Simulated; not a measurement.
Ideal-gas functions of AlH4NOS (`[NH2][Al]([OH])[SH]`) at 800 K and 1 bar, from a frequency run at PBE0-D4/def2-TZVP.

Molar mass 93.09 g/mol, point group Cs (symmetry number 1), electronic degeneracy 1, moments of inertia 82.532, 163.134, 245.666 u Å². Harmonic wavenumbers (cm⁻¹, unscaled): 153, 157, 205, 245, 258, 330, 356, 464, 581, 634, 675, 813, 918, 1568, 2711, 3616, 3706, 3975.

Use S(trans) = R[1.5 ln M + 2.5 ln T − 1.1517]; rotational temperatures θ = 24.2544 K / I; S(rot) = R[ln(√π/σ · √(T³/θAθBθC)) + 1.5]; for each mode x = 1.438777 ν̃/T, S = R[x/(eˣ − 1) − ln(1 − e⁻ˣ)] and H = RT x/(eˣ − 1); 1 cm⁻¹ = 0.0119627 kJ/mol; R = 8.31446 J/(mol·K).

Question: By hand: the entropy, in J/(mol·K).

Answer: Translation 185.9. Rotation: θ = 0.2939, 0.1487, 0.0987 K, giving 123.2. Vibration, mode by mode: 19.07, 18.86, 16.66, 15.20, 14.77, 12.77, 12.16, 10.06, 8.32, 7.66, 7.19, 5.86, 5.03, 2.00, 0.38, 0.09, 0.08, 0.05, in all 156.2. Electronic 0.0. Sum 465.3 J/(mol·K).

Question: By hand: H − E and G − E in kJ/mol, counted from the electronic energy.

Answer: Zero-point energy ½ × 21365 × 0.0119627 = 127.8; thermal vibration 59.3; translation, rotation and pV give 4 RT = 26.6. H − E = 213.7 kJ/mol, and G − E = 213.7 − 800 × 465.3/1000 = -158.5 kJ/mol.

Vibration gives 34 % of the entropy. The sum counts one conformer and one mirror image; others add a mixing term.

Wall-clock times of runs on this molecule (8 atoms): PBE0-D4/def2-TZVP relaxation, 14 s; PBE0-D4/def2-TZVP vibrational analysis, 40 s. They ran on 2 threads (processor not recorded). The program was a development build.
